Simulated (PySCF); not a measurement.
In(H)(OH)2(SH2) (H₅InO₂S), SMILES S.[OH][InH][OH] (of its parts, which are bonded in the computed structure), neutral, multiplicity 1.

Geometry: B3LYP-D3(BJ)/def2-SVP. The structure was generated by enumeration; whether it is a known compound was not checked. The def2 effective core potentials stand for the cores of In; spin–orbit coupling is left out. Other conformers were not sampled.

Computed with TDA-M06-2X/def2-SVPD in PySCF.

Vertical excitations.  State labels are in the subgroup Cs.

List the lowest excited states. (Estimate from the structure and the level; the computed values follow.)


```tsv
state	symmetry	energy (eV)	λ (nm)	f	main pairs
S1	A"	6.27	198	0.001	HOMO−1→LUMO 56 %, HOMO→LUMO+2 13 %, HOMO−1→LUMO+3 12 %
S2	A'	6.31	196	0.083	HOMO→LUMO 55 %, HOMO−1→LUMO+2 12 %, HOMO−3→LUMO 10 %
S3	A"	6.69	185	0.000	HOMO→LUMO+4 61 %, HOMO→LUMO+10 10 %
S4	A'	6.81	182	0.052	HOMO−2→LUMO 49 %, HOMO−2→LUMO+1 21 %, HOMO→LUMO+1 10 %
S5	A'	6.94	179	0.226	HOMO→LUMO+1 77 %
S6	A"	6.98	178	0.020	HOMO−1→LUMO+1 42 %, HOMO−4→LUMO 23 %, HOMO−2→LUMO+2 16 %
S7	A'	7.18	173	0.017	HOMO−1→LUMO+2 23 %, HOMO→LUMO 20 %, HOMO−2→LUMO+1 15 %, HOMO−3→LUMO+1 13 %
S8	A'	7.36	169	0.066	HOMO→LUMO+3 27 %, HOMO−2→LUMO+1 24 %, HOMO−2→LUMO 8 %, HOMO→LUMO+5 7 %
S9	A"	7.39	168	0.056	HOMO−4→LUMO 38 %, HOMO−1→LUMO+1 19 %, HOMO−1→LUMO 17 %
S10	A"	7.46	166	0.002	HOMO→LUMO+2 62 %, HOMO−1→LUMO+3 13 %
T1	A'	5.81	213	0	HOMO−2→LUMO 48 %, HOMO−2→LUMO+3 22 %
T2	A"	5.87	211	0	HOMO−1→LUMO 56 %, HOMO−1→LUMO+3 16 %
T3	A'	5.94	209	0	HOMO→LUMO 25 %, HOMO→LUMO+1 14 %, HOMO−1→LUMO+2 14 %, HOMO−3→LUMO 12 %
T4	A'	6.28	197	0	HOMO→LUMO+1 56 %, HOMO→LUMO 14 %
```
Triplets are in the Tamm–Dancoff approximation.
